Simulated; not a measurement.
The numbers below are computed, except where a source is named.
Question: The mean radii <r> (bohr) of the occupied orbitals of an atom or ion are listed with their occupations. Level of theory: non-relativistic Kohn-Sham, TPSS, spin-polarised, spherical densities, point nucleus; meta-GGA in the generalised Kohn-Sham scheme (a radial shooting solver on a logarithmic mesh with Libxc functionals).

orbital  occ.      <r>
1s up       1  0.01801
1s down     1  0.01801
2s up       1  0.07565
2s down     1  0.07565
2p up       3  0.06388
2p down     3  0.06388
3s up       1   0.1897
3s down     1   0.1897
3p up       3   0.1804
3p down     3   0.1804
3d up       5   0.1570
3d down     5   0.1570
4s up       1   0.4110
4s down     1   0.4110
4p up       3   0.4126
4p down     3   0.4125
4d up       5   0.4136
4d down     5   0.4133
4f up       7   0.4108
4f down     7   0.4100
5s up       1   0.8286
5s down     1   0.8281
5p up       3   0.8577
5p down     1   0.8579

Name the element and its charge. Open shells, if any, are filled with parallel spins first.

Answer: Z = 84, polonium, charge +18: Po18+ in [Kr] 4d10 4f14 5s2 5p4. The 1s radius gives Z: for a bare nucleus <r> = 1.5/Z, 0.01786 bohr for Z = 84, and screening makes it slightly larger (0.01801 here). The occupations add up to 66, and the charge is Z minus that.

The run behind this took 0.21 s (wall time) on one thread (processor not recorded).
